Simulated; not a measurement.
A set of 12 reactions (substitution), with CCSD(T)/CBS values in kJ/mol:

```tsv
reaction	ΔE
`C[O][Al]([NH2])[SiH3]` + `N=CS` → `CSC=N` + `[NH2][Al]([OH])[SiH3]`	-69.2
`BrC(Br)I` + HCl → `ClC(Br)Br` + HI	20.9
`CC1(O)C[SiH2]1` + `OC[SeH]` → `COC[SeH]` + `OC1C[SiH2]1`	56.1
`C=[C]([GeH3])C=O` + H₂Te → `C=[C]([GeH3])[TeH]` + `C=O`	38.3
`C#[C][AlH][CH2]C` + `C[O][SnH2][SeH]` → `C[O][SnH2][Se]C` + `C#[C][AlH][CH3]`	-9.7
`CCCCCS` + `NBO` → `OBNCS` + `CCCC`	36.5
`CC[O][Hf]([Cl])([N](C)C)[N](C)C` + `[NH2][AlH][OH]` → `C[O][AlH][NH2]` + `C[O][Hf]([Cl])([N](C)C)[N](C)C`	80.0
`CCI` + `[CH3][GeH2][SeH]` → `[CH3][GeH2][Se]C` + `CI`	11.7
`C[C](=O)[InH2]` + `OB(O)O` → `COB(O)O` + `O=[CH][InH2]`	96.5
`C[C@@H]1[O][Ge@@H]1[OH]` + `COB(O)S` → `COB(S)OC` + `[OH][GeH]1[CH2][O]1`	77.4
`CC(F)(F)CC(F)F` + HCl → `CC(F)(F)CCl` + `FCF`	50.1
`NC[SiH](O)O` + H₂Se → `NC[SeH]` + `O[SiH2]O`	41.4
```

Computed with an electronic-structure code on PBE0-D4/def2-TZVP structures; ΔE is electronic, products minus reactants. CCSD(T)/CBS is the MP2 limit (def2-TZVPP, def2-QZVPP) plus CCSD(T) − MP2 in def2-TZVPP, frozen cores. This one scheme is used for every species. Functionals use def2-TZVPP. B3LYP here is the variant with VWN-RPA as its local correlation; programs differ in this. Elements past krypton have def2 core potentials. For Br, Ge, Hf, I, In, Se, Sn, Te outer-core shells are correlated without core-valence functions, which leaves a few kJ/mol of doubt a bond. Scalar relativity is left out up to krypton. One conformer a species, not always the lowest.

(1) Give the mean, mean absolute and largest difference (level minus CCSD(T)/CBS, kJ/mol) for: r2SCAN-D4, PBE0-D4, B3LYP-D4, ωB97X-V, PBE, PBE0, B3LYP, MP2/def2-TZVPP, SCS-MP2/def2-TZVPP, CCSD/def2-TZVPP, SCS-MP2/def2-QZVPP, HF/CBS(def2), MP2/CBS(def2), CCSD/CBS(def2). (An estimate is asked.)

The largest T1 diagnostic in the set is 0.018, for `C[C](=O)[InH2]` (customary mark 0.02).

CCSD(T)/CBS is a level of theory with its own doubt, and the functionals carry their triple-zeta basis error, so these figures describe this set and don't rank the functionals.

## Answers

(1) The program gave:
```csv
level,mean,mean absolute,largest
r2SCAN-D4,0.0,4.2,15.4
PBE0-D4,-0.4,4.0,12.3
B3LYP-D4,-2.9,6.1,-11.5
ωB97X-V,-1.4,5.8,12.6
PBE,-2.5,5.6,12.9
PBE0,-1.0,5.2,15.2
B3LYP,-3.9,8.7,-17.1
MP2/def2-TZVPP,0.4,2.7,4.0
SCS-MP2/def2-TZVPP,-1.9,2.7,-6.1
CCSD/def2-TZVPP,-0.3,3.7,8.6
SCS-MP2/def2-QZVPP,-1.8,2.4,-6.1
HF/CBS(def2),-4.0,12.1,-21.5
MP2/CBS(def2),0.6,5.1,-9.1
CCSD/CBS(def2),0.0,1.4,2.5
```

Wall times of runs on species here (2 to 28 atoms): PBE0-D4/def2-TZVPP single point (47 runs), 0.2 to 16 s each on 2 to 11 threads, plus one NVIDIA H100 GPU for 6 of the runs; wB97X-V/def2-TZVPP single point (47 runs), 0.6 to 21 s each on 2 to 11 threads, plus one NVIDIA H100 GPU for 6 of the runs; MP2/def2-QZVPP single point (33 runs), 3.5 to 45 s each on 2 to 11 threads, plus one NVIDIA H100 GPU for 9 of the runs; PBE0-D4/def2-TZVP vibrational analysis (29 runs), 1.5 s to 7.6 min each on 2 to 4 threads, plus one NVIDIA H100 GPU for one of the runs. They ran on various AMD EPYC, Arm Neoverse and Intel Xeon processors (where recorded). Some hosts and some GPUs were shared with other jobs. The program was a development build.
